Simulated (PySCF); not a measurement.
Members of one series of related molecules.

All values: PBE0/pcSseg-1 (PySCF) at GFN2-xTB geometries, gas phase, one conformer each.

Question: Rank by the lowest IAO charge on any atom, highest value first.
A. `O=CC1C(=C)C([SiH2]C=1[SiH3])=C`
B. `C=C1C(=C)C(C=O)=C1[SiH3]`
C. `C=C1SC([SiH3])=C(C=O)C1=C`
D. `C=C1C(=C)C(C[SiH3])=C1C=O`
E. `C=C1C(=C)C(CC=O)=C1[SiH3]`

Answer: E (-0.371 e), B (-0.392 e), C (-0.414 e), A (-0.474 e), D (-0.542 e).

Question: Rank by the highest Hirshfeld charge on any atom, lowest value first.
A. `C=C1C=C(C=O)C1=C`
B. `c12-c(c(c1C=O)[SiH3])cc2`
C. `C=c1sc([SiH3])c(C=O)c1=C`
D. `C=C1C(=C)C(C[SiH3])=C1C=O`

Answer: A (+0.114 e), C (+0.278 e), B (+0.307 e), D (+0.335 e).

Question: Rank by HOMO–LUMO gap, highest first.
A. `C=C1C(=C)C(C=O)=C1[SiH3]`
B. `C=C1OC(=C)C(C=O)=C1[SiH3]`
C. `C=C1C(=C)C(CC=O)=C1[SiH3]`
D. `C=C1C(=C)C(C[SiH3])=C1C=O`
E. `C=c1sc([SiH3])c(C=O)c1=C`
F. `C=C1C=C(C=O)C1=C`

Answer: C (5.15 eV), F (4.62 eV), A (4.46 eV), D (4.32 eV), E (3.79 eV), B (3.50 eV).

All values together:

```json
{"SMILES": "C=C1C(=C)C(C=O)=C1[SiH3]", "change": "parent", "formula": "C7H8OSi", "μ (D)": "2.63", "HOMO (eV)": "-7.16", "LUMO (eV)": "-2.70", "lowest IAO charge (e)": "-0.392 (O)", "highest IAO charge (e)": "+0.602 (Si)", "lowest Hirshfeld charge (e)": "-0.206 (O)", "highest Hirshfeld charge (e)": "+0.312 (Si)"}
{"SMILES": "C=C1[SiH2]C([SiH3])=C(C=O)C1=C", "change": "SiH2 inserted into a C-C bond", "formula": "C7H10OSi2", "μ (D)": "3.44", "HOMO (eV)": "-7.01", "LUMO (eV)": "-2.62", "lowest IAO charge (e)": "-0.474 (C)", "highest IAO charge (e)": "+0.757 (Si)", "lowest Hirshfeld charge (e)": "-0.158 (O)", "highest Hirshfeld charge (e)": "+0.339 (Si)"}
{"SMILES": "C=C1C(=C)C(C[SiH3])=C1C=O", "change": "CH2 inserted into a C-Si bond", "formula": "C8H10OSi", "μ (D)": "2.71", "HOMO (eV)": "-6.71", "LUMO (eV)": "-2.39", "lowest IAO charge (e)": "-0.542 (C)", "highest IAO charge (e)": "+0.630 (Si)", "lowest Hirshfeld charge (e)": "-0.233 (O)", "highest Hirshfeld charge (e)": "+0.335 (Si)"}
{"SMILES": "C=C1[SiH2]C(C=O)=C([SiH3])C1=C", "change": "SiH2 inserted into a C-C bond", "formula": "C7H10OSi2", "μ (D)": "3.37", "HOMO (eV)": "-7.04", "LUMO (eV)": "-2.73", "lowest IAO charge (e)": "-0.399 (O)", "highest IAO charge (e)": "+0.734 (Si)", "lowest Hirshfeld charge (e)": "-0.171 (O)", "highest Hirshfeld charge (e)": "+0.330 (Si)"}
{"SMILES": "C=c1oc(=C)c(C=O)c1[SiH3]", "change": "O inserted into a C-C bond", "formula": "C7H8O2Si", "μ (D)": "1.17", "HOMO (eV)": "-6.43", "LUMO (eV)": "-2.92", "lowest IAO charge (e)": "-0.386 (O)", "highest IAO charge (e)": "+0.625 (Si)", "lowest Hirshfeld charge (e)": "-0.175 (O)", "highest Hirshfeld charge (e)": "+0.297 (Si)"}
{"SMILES": "C=c1sc([SiH3])c(C=O)c1=C", "change": "S inserted into a C-C bond", "formula": "C7H8OSSi", "μ (D)": "3.44", "HOMO (eV)": "-6.26", "LUMO (eV)": "-2.47", "lowest IAO charge (e)": "-0.414 (O)", "highest IAO charge (e)": "+0.636 (Si)", "lowest Hirshfeld charge (e)": "-0.183 (O)", "highest Hirshfeld charge (e)": "+0.278 (Si)"}
{"SMILES": "C=C1C(=C)C(CC=O)=C1[SiH3]", "change": "CH2 inserted into a C-C bond", "formula": "C8H10OSi", "μ (D)": "2.20", "HOMO (eV)": "-6.82", "LUMO (eV)": "-1.67", "lowest IAO charge (e)": "-0.371 (O)", "highest IAO charge (e)": "+0.586 (Si)", "lowest Hirshfeld charge (e)": "-0.217 (O)", "highest Hirshfeld charge (e)": "+0.312 (Si)"}
{"SMILES": "O=Cc1c2ccc-2c1[SiH3]", "change": "ring closed by a new C-C bond", "formula": "C7H6OSi", "μ (D)": "3.71", "HOMO (eV)": "-6.74", "LUMO (eV)": "-2.53", "lowest IAO charge (e)": "-0.395 (O)", "highest IAO charge (e)": "+0.606 (Si)", "lowest Hirshfeld charge (e)": "-0.219 (O)", "highest Hirshfeld charge (e)": "+0.307 (Si)"}
{"SMILES": "C=C1C=C(C=O)C1=C", "change": "terminal Si group replaced by H", "formula": "C7H6O", "μ (D)": "3.03", "HOMO (eV)": "-7.22", "LUMO (eV)": "-2.60", "lowest IAO charge (e)": "-0.385 (O)", "highest IAO charge (e)": "+0.237 (C)", "lowest Hirshfeld charge (e)": "-0.226 (O)", "highest Hirshfeld charge (e)": "+0.114 (C)"}
```

Conformers: `[CH2:1]=[C:2]1[C:3](=[CH2:4])[C:5]([CH:6]=[O:7])=[C:8]1[SiH3:9]` with C3–C5–C6–O7 180°; `[CH2:1]=[C:2]1[SiH2:3][C:4]([SiH3:5])=[C:6]([CH:7]=[O:8])[C:9]1=[CH2:10]` with C4–C6–C7–O8 1°; `[CH2:1]=[C:2]1[C:3](=[CH2:4])[C:5]([CH2:6][SiH3:7])=[C:8]1[CH:9]=[O:10]` with C3–C5–C6–Si7 91°, C5–C8–C9–O10 4°; `[CH2:1]=[C:2]1[SiH2:3][C:4]([CH:5]=[O:6])=[C:7]([SiH3:8])[C:9]1=[CH2:10]` with Si3–C4–C5–O6 -179°; `[CH2:1]=[c:2]1[o:3][c:4](=[CH2:5])[c:6]([CH:7]=[O:8])[c:9]1[SiH3:10]` with C4–C6–C7–O8 180°; `[CH2:1]=[c:2]1[s:3][c:4]([SiH3:5])[c:6]([CH:7]=[O:8])[c:9]1=[CH2:10]` with C4–C6–C7–O8 0°; `[CH2:1]=[C:2]1[C:3](=[CH2:4])[C:5]([CH2:6][CH:7]=[O:8])=[C:9]1[SiH3:10]` with C3–C5–C6–C7 -92°, C5–C6–C7–O8 114°; `[O:1]=[CH:2][c:3]1[c:4]2[cH:5][cH:6][c:7]-2[c:8]1[SiH3:9]` with O1–C2–C3–C4 179°; `[CH2:1]=[C:2]1[CH:3]=[C:4]([CH:5]=[O:6])[C:7]1=[CH2:8]` with C3–C4–C5–O6 0°.

Give the shifts from the parent, `C=C1C(=C)C(C=O)=C1[SiH3]`.

| SMILES | change in μ (D) | change in HOMO (eV) | change in LUMO (eV) |
| --- | --- | --- | --- |
| C=C1[SiH2]C([SiH3])=C(C=O)C1=C | +0.81 | +0.15 | +0.08 |
| C=C1C(=C)C(C[SiH3])=C1C=O | +0.08 | +0.45 | +0.31 |
| C=C1[SiH2]C(C=O)=C([SiH3])C1=C | +0.74 | +0.12 | -0.03 |
| C=c1oc(=C)c(C=O)c1[SiH3] | -1.46 | +0.73 | -0.22 |
| C=c1sc([SiH3])c(C=O)c1=C | +0.81 | +0.90 | +0.23 |
| C=C1C(=C)C(CC=O)=C1[SiH3] | -0.43 | +0.34 | +1.03 |
| O=Cc1c2ccc-2c1[SiH3] | +1.08 | +0.42 | +0.17 |
| C=C1C=C(C=O)C1=C | +0.40 | -0.06 | +0.10 |

Cost: 9 timed runs behind this (PBE0/pcSseg-1 NMR shielding; inputs of 14 to 20 atoms) took 42 s to 2.3 min of wall time each (median 90 s), on one thread of Arm Neoverse N1 or Intel Xeon 6975P-C. The hosts were shared, so the times are rough.
